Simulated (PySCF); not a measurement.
Someone meant to run PySCF with CAMB3LYP/6-31G on C2H7AlClNO (SMILES C[N](C)[Al]([OH])[Cl]), singlet, geometry from GFN2-xTB (such geometries of metal compounds can be far from the true shape).

The PySCF input:
```python
from pyscf import gto, scf, dft

mol = gto.M(
    atom='''
Al   -0.223504    0.119789   -0.550450
Cl   -0.252521   -1.796349   -1.213639
O    -0.740209    1.322292   -1.539480
H    -1.011448    2.091948   -2.016262
N     0.360958    0.511181    1.104824
C     0.837465   -0.474573    2.054651
C     0.406391    1.857764    1.636670
H     1.877518   -0.274576    2.339061
H     0.228646   -0.466845    2.966724
H     0.783199   -1.466798    1.608148
H    -0.217697    1.948270    2.533782
H     1.431039    2.140523    1.906171
H     0.038968    2.552415    0.884237
''',
    basis='6-31g',
    charge=0,
    spin=0,
    verbose=3,
)

mf = dft.RKS(mol)
mf.xc = 'camb3lyp'
mf.omega = 0
mf.kernel()
```

What the program printed (banner, timings and long lists left out):

```
converged SCF energy = -941.948377390716
```

### Question
Find the mistake and give the fix.

### Answer
mf.omega = 0 was set on a range-separated functional. The run ends without an error, but with the wrong result: -941.94838 Eh against -912.95085 Eh for the correct input (-29.00 Eh). Mend: drop the line.
```diff
 mf.xc = 'camb3lyp'
-mf.omega = 0
 mf.kernel()
```
